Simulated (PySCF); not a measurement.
This PySCF input asks for the NMR shieldings of SMILES C[CH2][Ga@H-]([N+]#CC)[NH]C, C5H13GaN2; the geometry comes from GFN2-xTB.

```python
import basis_set_exchange as bse
import numpy as np
from pyscf import gto, dft
from pyscf.prop import nmr

atoms = """
C     2.740387   -2.107956    0.189677
C     1.837914   -1.011340    0.334036
N     1.116668   -0.124348    0.441884
Ga   -0.898142    0.573709    0.345849
C    -0.612065    2.240548   -0.776674
C     0.291612    3.256462   -0.067961
N    -1.669786   -0.908914   -0.432810
C    -2.080528   -2.140446    0.223776
H     3.542881   -2.029329    0.922941
H     2.198210   -3.040808    0.344696
H     3.163469   -2.099765   -0.814581
H    -1.013502    0.529191    1.894992
H    -0.158095    1.957324   -1.737102
H    -1.562631    2.726585   -1.031193
H     1.261379    2.813027    0.162823
H    -0.160003    3.576227    0.871764
H     0.457892    4.141133   -0.685730
H    -1.907394   -0.938036   -1.419136
H    -3.150595   -2.339860    0.091164
H    -1.525882   -3.012025   -0.152219
H    -1.880709   -2.044437    1.293332
"""
names = dict.fromkeys(["C", "N", "Ga", "H"], "pcSseg-1")
basis = {el: gto.basis.parse(bse.get_basis(n, elements=[el], fmt="nwchem")) for el, n in names.items()}
mol = gto.M(atom=atoms, basis=basis, charge=0, verbose=0)
mf = dft.RKS(mol, xc="PBE0")
mf.grids.level = 2
mf.grids.alignment = dft.numint.BLKSIZE   # the property module wants whole blocks of grid points
mf.conv_tol = 1e-9
mf.kernel()

calc = nmr.RKS(mf)   # GIAO
C = mf.mo_coeff
Co = C[:, mf.mo_occ > 0]
resp = mf.gen_response(singlet=True, hermi=2)
def vind(x):   # induced exchange potential for any number of trial vectors
    d = np.einsum("pi,xij,qj->xpq", C, 2 * x.reshape(-1, C.shape[1], Co.shape[1]), Co, optimize=True)
    return np.einsum("xpq,pi,qj->xij", resp(d - d.transpose(0, 2, 1)), C, Co, optimize=True).ravel()
mo1, _ = nmr.rhf.solve_mo1(calc, with_cphf=vind)
sigma = calc.kernel(mo1)
for i, s in enumerate(sigma):   # ppm
    print("%2d %-2s %9.2f" % (i, mol.atom_pure_symbol(i), np.trace(s) / 3))
```

Q: What does it print?

A: 
```
 0 C     185.87
 1 C      56.83
 2 N       1.69
 3 Ga   1432.11
 4 C     180.22
 5 C     173.61
 6 N     225.33
 7 C     147.89
 8 H      29.50
 9 H      29.30
10 H      29.47
11 H      27.35
12 H      31.28
13 H      31.19
14 H      30.75
15 H      30.61
16 H      30.35
17 H      31.34
18 H      28.40
19 H      28.59
20 H      28.66
```

These numbers come from an equivalent density-fitted implementation of the same equations, which agrees with the script to about 0.01 ppm for H and up to a few tenths of a ppm for heavy atoms, so last digits may differ.

Relativistic effects, spin–orbit coupling among them, are left out; they matter for Ga and for the light atoms bonded to it.

Size and cost of the density-fitted run: 225 basis functions, 92 s wall time on 1 thread of an Arm Neoverse N1, shared host; peak memory 1.1 GiB.
